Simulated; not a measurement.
Effect of the nuclear size on neutral oganesson, [Rn] 5f14 6d10 7s2 7p6. Method: Dirac Kohn-Sham, LDA (Slater exchange, Perdew-Wang correlation), spin-unpolarised, spherical densities, finite nucleus; Fermi nuclear charge, rms radius 6.14 fm; computed with a radial shooting solver on a logarithmic mesh with Libxc functionals. The rms radius is varied about that value; shifts are against it.

rms radius (fm),total energy shift (eV),density at nucleus (e/bohr^3),1s1/2 shift (meV),2s1/2 shift (meV),6s1/2 shift (meV),6p1/2 shift (meV),7s1/2 shift (meV),7p1/2 shift (meV),7p3/2 shift (meV)
5.2885,-1310,7.12e+07,-448000,-103000,-600,-116,-105,-13.9,3.98
5.6198,-794,6.671e+07,-272000,-62600,-365,-70.8,-63.5,-8.49,2.42
6.1352,0,6.072e+07,0.000,0.000,0.000,0.000,0.000,0.000,0.000
6.4051,414,5.798e+07,142000,32600,190,37.1,33.0,4.44,-1.27
7.2825,1750,5.051e+07,601000,138000,801,157,139,18.9,-5.38

Slopes of the eigenvalues against <r^2> in GHz/fm^2, as finite differences over the two radii next to the reference (eigenvalue slopes, not the field-shift constants of lines): 1s1/2 1.06e+07, 2s1/2 2440000, 6s1/2 14200, 6p1/2 2760, 7s1/2 2470, 7p1/2 331, 7p3/2 -94.5.

Time and hardware: 5 timed runs behind this took 0.24 to 0.25 s of wall time each (median 0.24 s), on one thread (processor not recorded).
